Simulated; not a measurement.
Species: Md+. Configuration: [Rn] 5f13 7p1 (not the ground configuration). All-electron calculation, scalar-relativistic Kohn-Sham, PBE, spin-unpolarised, spherical densities, finite nucleus; Fermi nuclear charge, rms radius 5.89 fm (estimated from 0.836 A^(1/3) + 0.57 fm). Program: a radial shooting solver on a logarithmic mesh with Libxc functionals.

Radial electron density D(r) = 4 pi r^2 rho(r):

```
   r/bohr * D(r) (the largest magnitude, 204, reaches the edge; | marks zero)
 0.003027 |                            *
 0.003552 |                                *
 0.004202 |                                   *
 0.004931 |                                     *
 0.005833 |                                       *
 0.006845 |                                        *
 0.008097 |                                       *
 0.009502 |                                      *
  0.01124 |                                    *
  0.01319 |                                   *
   0.0156 |                                  *
  0.01831 |                                    *
  0.02166 |                                        *
  0.02542 |                                              *
  0.03007 |                                                   *
  0.03529 |                                                      *
  0.04174 |                                                     *
  0.04898 |                                                 *
  0.05794 |                                            *
    0.068 |                                           *
  0.08044 |                                               *
  0.09439 |                                                    *
   0.1117 |                                                    *
    0.131 |                                              *
    0.155 |                                     *
   0.1819 |                                  *
   0.2152 |                                     *
   0.2525 |                                        *
   0.2987 |                                   *
   0.3505 |                         *
   0.4147 |                *
   0.4866 |              *
   0.5756 |              *
   0.6755 |             *
   0.7991 |          *
   0.9377 |       *
    1.109 |     *
    1.302 |   *
     1.54 |  *
    1.807 | *
    2.138 |*
    2.509 *
    2.968 *
    3.482 *
    4.119 *
    4.834 *
    5.719 *
    6.711 *
    7.939 *
    9.316 *
    11.02 *
    12.93 *
```

D(r) has 5 maxima, at r = 0.00701, 0.0367, 0.105, 0.251, 0.567 bohr, and minima at 0.0148, 0.0648, 0.182, 0.515 bohr, inside which lie 1.80, 10.66, 30.34, 63.60 electrons.

Timing: the calculation behind this needed 0.17 s of wall time on one thread of Arm Neoverse V2. The host was shared with other jobs.
